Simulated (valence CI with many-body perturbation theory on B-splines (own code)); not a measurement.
**At LV: magnetic and hyperfine properties of the levels**

Calculated by configuration interaction combined with many-body perturbation theory (CI+MBPT): three valence electrons over a frozen Dirac-Fock core [Ar] 3d10, a basis of 11 s, 11 p, 9 d, 7 f, 5 g, 2 h, 1 i functions for each j, with the one-electron correlation potential Σ1, the two-electron term Σ2, the three-electron term Σ3, Breit, model QED; selected CI, second order for the rest (own B-spline code, finite nucleus).

The last digits are not significant, and no measured levels were compared; by estimate large intervals hold to a few tenths of a per cent, small ones and those within an open d or f shell to about a per cent.

A/g_I is the dipole constant over the nuclear g factor μ/I (μ in nuclear magnetons, uniformly magnetised nucleus), B/Q the quadrupole constant per barn. Both hold the static response of the core; the bare values leave it out. Large factors of s and p1/2 electrons are usually good to 5 to 10 %; those of open d and f shells near neutrality can be off by tens of per cent, and small factors of p3/2, d and f electrons come from cancelling terms and can be off by a factor of two or in sign, in half-filled shells by more. B is blank for J = 1/2, where it vanishes, and for nearly pure S terms. Energies count from the lowest level.

Levels are named by their leading jj configuration (3d3/2^4 stands for four electrons in 3d with j = 3/2), which in mixed levels can hold well under half, so a name can repeat and another be missing. Letters in brackets count levels of one name in rising energy.

```csv
Level,E (Ry),g,A/g_I (MHz),A/g_I bare,B/Q (MHz/b),B/Q bare
(4s^2 4p1/2) J=1/2,0.000,0.656,1150000,1120000,,
(4s 4p1/2^2) J=1/2,9.306,2.112,3380000,3290000,,
(4s^2 4p3/2) J=3/2,15.146,1.327,105000,101000,218000,212000
(4s 4p1/2 4p3/2) J=3/2 [a],23.202,1.640,753000,731000,177000,172000
(4s 4p1/2 4p3/2) J=5/2,23.978,1.343,968000,940000,175000,171000
(4s 4p1/2 4p3/2) J=3/2 [b],25.037,0.996,42000,40700,122000,119000
(4s 4p1/2 4p3/2) J=1/2,25.212,1.269,-1300000,-1260000,,
(4s^2 4d3/2) J=3/2,29.959,0.806,40000,40500,36200,36000
(4s^2 4d5/2) J=5/2,32.967,1.203,39700,39600,35700,35400
(4p1/2^2 4p3/2) J=3/2,34.301,1.318,104000,101000,205000,199000
(4s 4p1/2 4d3/2) J=3/2 [a],37.293,0.505,-301000,-292000,42000,41400
(4s 4p1/2 4d3/2) J=5/2,38.002,1.028,920000,895000,17500,17800
(4s 4p3/2^2) J=5/2,38.864,1.433,761000,739000,51500,50200
(4s 4p1/2 4d3/2) J=1/2,39.165,0.408,-1430000,-1380000,,
(4s 4p1/2 4d3/2) J=3/2 [b],39.337,1.273,914000,889000,27300,26800
(4s 4p3/2^2) J=1/2,40.336,1.932,3420000,3320000,,
(4s 4p3/2^2) J=3/2,40.631,1.196,-553000,-537000,-35000,-34200
(4s 4p1/2 4d5/2) J=5/2 [a],41.191,1.361,327000,319000,39600,39100
(4s 4p1/2 4d5/2) J=7/2,41.737,1.241,658000,640000,10500,10900
(4s 4p1/2 4d5/2) J=5/2 [b],42.272,1.036,-4130,-2590,46200,45400
(4s 4p1/2 4d5/2) J=3/2,42.424,1.110,-794000,-769000,15000,15000
(4p1/2^2 4d3/2) J=3/2,48.082,0.778,52600,51400,38900,38600
(4s^2 4f5/2) J=5/2,48.203,0.853,429,1690,16900,15500
(4p1/2 4p3/2^2) J=3/2,49.157,1.433,-104000,-100000,18000,17500
(4s^2 4f7/2) J=7/2,49.195,1.140,16100,16700,15400,13400
(4p1/2 4p3/2^2) J=5/2,49.259,1.176,322000,312000,16600,16200
(4p1/2 4p3/2^2) J=1/2,49.932,0.658,1150000,1120000,,
(4p1/2^2 4d5/2) J=5/2,51.814,1.191,5140,7330,32500,32200
(4s 4p3/2 4d3/2) J=3/2 [a],53.196,1.300,430000,418000,-5450,-5720
(4s 4p3/2 4d3/2) J=1/2 [a],53.206,2.268,1690000,1640000,,
(4s 4p3/2 4d3/2) J=5/2 [a],53.217,1.245,513000,499000,72400,70300
(4s 4p3/2 4d3/2) J=7/2,53.577,1.243,539000,524000,219000,214000
(4s 4p3/2 4d3/2) J=3/2 [b],54.586,0.979,118000,115000,-119000,-115000
(4s 4p3/2 4d3/2) J=1/2 [b],55.214,0.583,577000,562000,,
(4s 4p3/2 4d3/2) J=5/2 [b],55.256,0.950,-186000,-181000,145000,142000
(4s 4p3/2 4d5/2) J=9/2,55.403,1.327,427000,415000,263000,257000
(4s 4p1/2 4f5/2) J=5/2 [a],56.407,0.719,-190000,-183000,9990,8740
(4s 4p3/2 4d5/2) J=5/2 [a],56.427,1.352,664000,647000,-121000,-117000
(4s 4p1/2 4f5/2) J=7/2,56.944,1.002,623000,606000,-10600,-11200
(4s 4p3/2 4d5/2) J=7/2 [a],56.952,1.218,139000,135000,183000,179000
```

Run time: the run behind this took 1.8 min on one thread of Intel Xeon Platinum 8488C (Sapphire Rapids). The host was shared with other jobs, which can slow a run.
